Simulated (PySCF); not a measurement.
These 5 structures share the formula C10H12O. The calculation used PBE0-D3(BJ)/def2-SVP geometry optimisation, gas phase (PySCF 2.14.0). One conformer each; no zero-point energy, no entropy. No frequencies were run at this level. Point groups hold within 0.08 Å.

Problem. Rank from lowest to highest electronic energy at this level (kcal/mol).
A. `[CH3:1][CH:2]([CH3:3])[C:4](=[O:5])[c:6]1[cH:7][cH:8][cH:9][cH:10][cH:11]1` with C1–C2–C4–O5 -22°, C2–C4–C6–C7 173°
B. `[CH2:1]=[C:2]([CH3:3])[c:4]1[cH:5][cH:6][c:7]([O:8][CH3:9])[cH:10][cH:11]1` with C1–C2–C4–C5 25°, C6–C7–O8–C9 -1°
C. `[CH3:1][O:2][c:3]1[c:4]([CH3:5])[cH:6][cH:7][c:8]2[c:9]1[CH2:10][CH2:11]2` with C1–O2–C3–C4 -179°
D. `[CH3:1][CH2:2][c:3]1[cH:4][c:5]([CH3:6])[cH:7][cH:8][c:9]1[CH:10]=[O:11]` with C1–C2–C3–C4 97°, C8–C9–C10–O11 -177°
E. `[OH:1][C@@H:2]1[CH2:3][CH2:4][c:5]2[cH:6][cH:7][cH:8][cH:9][c:10]2[CH2:11]1` with H–O1–C2–C3 76°, O1–C2–C3–C4 -60°, C2–C3–C4–C5 -45°, C3–C4–C5–C6 -167°, C9–C10–C11–C2 -158° (1,2,3,4-tetrahydro-2-naphthol)

Solution. E (0.0), A (6.7), D (7.6), B (30.1), C (35.2).

As drawn, the lowest has an O–H bond, which the highest lacks; the highest has a four-membered ring, which the lowest lacks. Neighbours under 2.5 kcal/mol apart (CC(C)C(=O)c1ccccc1 and CCc1cc(C)ccc1C=O) can change places with a better method, another conformer or zero-point energy.

```csv
SMILES,E (Eh),E rel (kcal/mol),dipole (D),point group,"A, B, C (MHz)"
O[C@@H]1CCc2ccccc2C1,-462.67533,0.0,1.36,C1,"2252, 883.8, 724.4"
CC(C)C(=O)c1ccccc1,-462.66463,6.7,2.78,C1,"2448, 689.0, 584.1"
CCc1cc(C)ccc1C=O,-462.66321,7.6,3.40,C1,"1887, 816.6, 600.6"
C=C(C)c1ccc(OC)cc1,-462.62729,30.1,1.25,C1,"3266, 570.6, 494.5"
COc1c(C)ccc2c1CC2,-462.61916,35.2,1.67,Cs,"1493, 1187, 672.7"
```

Problem. As an exercise, what shares would exp(−E/RT) give at 1000 K from these electronic energies alone (no entropy, no degeneracies)?

Solution. RT = 1.987 kcal/mol: O[C@@H]1CCc2ccccc2C1 94.7 %, CC(C)C(=O)c1ccccc1 3.2 %, CCc1cc(C)ccc1C=O 2.1 %, C=C(C)c1ccc(OC)cc1 under 0.1 %, COc1c(C)ccc2c1CC2 under 0.1 %.

Cost: 5 timed runs behind this (PBE0-D3(BJ)/def2-SVP geometry optimisation; inputs of 23 atoms) took 86 s to 3.8 min of wall time each (median 2.6 min), on 1 to 2 threads of various AMD EPYC and Intel Xeon processors (where recorded). Some hosts were shared with other jobs, which can slow a run.
